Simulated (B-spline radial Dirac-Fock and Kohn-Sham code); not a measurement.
## Subshell photoionisation cross sections of Cm against photon energy

System: the Cm atom, configuration [Rn] 5f7 6d1 7s2.

Calculated with an atomic code on a B-spline grid, using Dirac-Hartree-Slater photoionisation with all multipoles and Dirac-Fock thresholds. Values are in kb per electron; a dash marks an energy below the computed threshold.

```
hν (eV)   2p3/2    3p3/2     3d5/2        5s     5p1/2
    742       –        –         –      13.1      9.09
   1180       –        –         –      7.59      5.90
   1450       –        –         –      5.66      4.79
   2240       –        –         –      2.98      2.95
   3840       –        –         –      1.27      1.45
   4320       –        –      34.3      1.04      1.22
   9800       –     4.26      3.06     0.253     0.309
  10700       –     3.53      2.31     0.216     0.262
  13700       –     2.02      1.03     0.136     0.161
  14000       –     1.93     0.956     0.131     0.155
  27100    1.96    0.375    0.0962    0.0355    0.0372
  32900    1.12    0.223    0.0475    0.0238    0.0237
  40800   0.593    0.124    0.0215    0.0151    0.0142
  78600  0.0803   0.0187   0.00180   0.00353   0.00270
  96400  0.0425   0.0101  0.000826   0.00220   0.00158
 107000  0.0306  0.00740  0.000555   0.00173   0.00119
 143000  0.0123  0.00307  0.000185  0.000870  0.000549
```

At 143000 eV the multipoles beyond E1 give 43.4 % of 2p3/2, 41.8 % of 3p3/2, 65.1 % of 3d5/2, 17.4 % of 5s, 35.5 % of 5p1/2.

Run: 9.3 s of CPU time on 1 thread of Intel(R) Xeon(R) 6975P-C (shared host), peak memory 0.50 GiB.
